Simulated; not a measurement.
Basis sets compared for CrCl tetrapyrazinoporphyrazine (C₂₄H₈ClCrN₁₆). The state is a quartet with charge 0. Geometry r2SCAN-D4/def2-SVP. The program on 2 threads of AMD EPYC 7R13 on a shared host and a share (18 GiB) of an NVIDIA H100 80GB HBM3; times are rough, and most runs start from earlier orbitals.

Cartesian coordinates in Å:
```
C -6.074 -0.086 -2.120
C -6.369 0.395 -0.820
N -5.438 0.608 0.109
C -4.203 0.330 -0.309
C -3.909 -0.147 -1.601
N -4.838 -0.368 -2.532
C -2.462 -0.328 -1.667
N -1.826 -0.763 -2.735
C -0.523 -0.939 -2.791
N 0.406 -0.711 -1.796
C 1.668 -1.016 -2.265
N 2.813 -0.927 -1.621
C 2.922 -0.517 -0.374
N 1.913 -0.110 0.475
C 2.452 0.247 1.695
N 1.818 0.691 2.760
C 0.514 0.861 2.818
N -0.416 0.626 1.825
C -1.678 0.938 2.292
N -2.822 0.853 1.646
C -2.932 0.436 0.402
N -1.923 0.025 -0.446
C -1.558 1.390 3.675
N -2.505 1.784 4.527
C -2.028 2.136 5.721
C -0.651 2.088 6.051
N 0.292 1.687 5.198
C -0.189 1.342 4.004
C 3.897 0.046 1.636
N 4.824 0.248 2.573
C 6.059 -0.041 2.163
C 6.355 -0.521 0.864
N 5.424 -0.728 -0.068
C 4.191 -0.431 0.343
C 1.548 -1.482 -3.644
N 2.493 -1.891 -4.490
C 2.015 -2.245 -5.683
C 0.638 -2.197 -6.014
N -0.304 -1.793 -5.162
C 0.179 -1.433 -3.972
H -6.888 -0.242 -2.839
H -7.409 0.606 -0.543
H -2.754 2.474 6.469
H -0.323 2.390 7.053
H 6.872 0.106 2.885
H 7.393 -0.742 0.589
H 2.740 -2.590 -6.430
H 0.309 -2.504 -7.014
Cr 0.023 0.192 -0.066
Cl 0.265 2.253 -0.772
```

The 6-31G sets use Cartesian d functions. B3LYP takes the VWN-RPA correlation. Single mean-field runs in 6-31G, def2-SVP, def2-mTZVP are fitted with def2-universal-jkfit.

Binding counts from free atoms (C triplet, N quartet, H doublet, Cr septet, Cl doublet) in the same basis, without a counterpoise term.

| level | functions | energy (Eh) | HOMO (eV) | LUMO (eV) | binding per atom (eV) | wall time |
| --- | --- | --- | --- | --- | --- | --- |
| r2SCAN-D4/def2-mTZVP | 839 | -3299.8494 | -5.98 | -4.50 | 5.47 | 16 s |
| B3LYP-D4/6-31G | 418 | -3299.6784 | -6.33 | -4.05 | 5.27 | 10 s |

(1) Estimate the rows for r2SCAN-D4/def2-SVP (with forces), B3LYP-D4/def2-SVP.

## Answers

(1) 
| level | functions | energy (Eh) | HOMO (eV) | LUMO (eV) | binding per atom (eV) | wall time |
| --- | --- | --- | --- | --- | --- | --- |
| r2SCAN-D4/def2-SVP (with forces) | 649 | -3297.7130 | -5.98 | -4.48 | 5.63 | 16 s |
| B3LYP-D4/def2-SVP | 649 | -3298.8198 | -6.17 | -3.97 | 5.64 | 13 s |
